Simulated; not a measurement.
Trial structure: Ga2(CH3)2, start arrangement: one intended bridge.

```xyz
10

Ga    -0.3611     0.0000    -2.4920
Ga    -0.3611     0.0000    -0.0520
C     -1.3511     0.0000     1.6706
H     -2.4238     0.0000     1.4752
H     -1.0876    -0.8929     2.2431
H     -1.0876     0.8929     2.2431
C      1.3952     0.0000    -1.2720
H      1.7590     0.0000    -0.2445
H      1.7590    -0.8898    -1.7857
H      1.7590     0.8898    -1.7857
```
Charge 0, spin multiplicity 1.

Question: What does the optimisation end at, by PBE0-D3(BJ)/def2-TZVP, restricted as run?

Answer: After 20 energy evaluations the energy has fallen by 42.0 kcal/mol and the atoms rearrange to a network that is three-dimensional, 9 bonds (2 C with 4 neighbours, 1 Ga with 1 neighbour, 1 Ga with 3 neighbours). Against the start: No longer counted as bonds: Ga1–C7 (2.14 → 4.16 Å). The end point (Cs): probably a shallow saddle point (47i cm⁻¹; another run reaches a lower structure with the same bonds). The lowest imaginary mode moves mainly H10, H9, H8. The symmetry of the start probably held the run here.
Displaced along the imaginary mode, the structure relaxes by a further 0.09 kcal/mol and now the bonds are those of the previous point: three-dimensional, 9 bonds (2 C with 4 neighbours, 1 Ga with 1 neighbour, 1 Ga with 3 neighbours) (now against before: another conformation, C–Ga–C–H torsions 48/49/67/69/171/172° against 0/58/121/180°). The end point (C2): minimum.

Final geometry:
Distances (Å): Ga1–Ga2 2.702, Ga2–C3 2.002, Ga2–C7 2.002, C3–H4 1.091, C3–H5 1.096, C3–H6 1.095, C7–H8 1.095, C7–H9 1.091, C7–H10 1.096; angles (°): Ga1–Ga2–C3 124.9, Ga1–Ga2–C7 125.0, C3–Ga2–C7 110.1, Ga2–C3–H4 114.3, Ga2–C3–H5 108.6, Ga2–C3–H6 110.1, H4–C3–H5 108.0, H4–C3–H6 108.7, H5–C3–H6 106.8, Ga2–C7–H8 110.0, Ga2–C7–H9 114.4, Ga2–C7–H10 108.6, H8–C7–H9 108.7, H8–C7–H10 106.8, H9–C7–H10 108.1.

Bonds are judged by distance (1.2 times the sum of covalent radii, 1.32 for bridging hydrogen, 1.5 where pieces are held stiffly; atoms across a flat four-ring of two O, N, S or halogen bridges, and doubly bridged s-block atoms, are not joined).
